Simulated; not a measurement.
Species: Po II. Configuration: [Hg] 6p3 (the NIST ground configuration). Calculated with a radial shooting solver on a logarithmic mesh with Libxc functionals: Dirac Kohn-Sham, Slater X-alpha with alpha = 0.667, spin-unpolarised, spherical densities, finite nucleus; open shells are shared between the two j in proportion to 2j + 1; Fermi nuclear charge, rms radius 5.5628 fm.

X-ray form factor f0, the Fourier transform of the density (f0(0) = 83):

sin(theta)/lambda (1/angstrom),f0 (electrons)
0.05,81.876
0.1,78.927
0.15,75.031
0.2,70.902
0.25,66.888
0.3,63.100
0.4,56.249
0.5,50.342
0.6,45.323
0.8,37.406
1,31.317
1.25,25.313
1.5,20.859
2,15.729

Cost: the run behind this took 0.23 s (wall time) on one thread (processor not recorded).
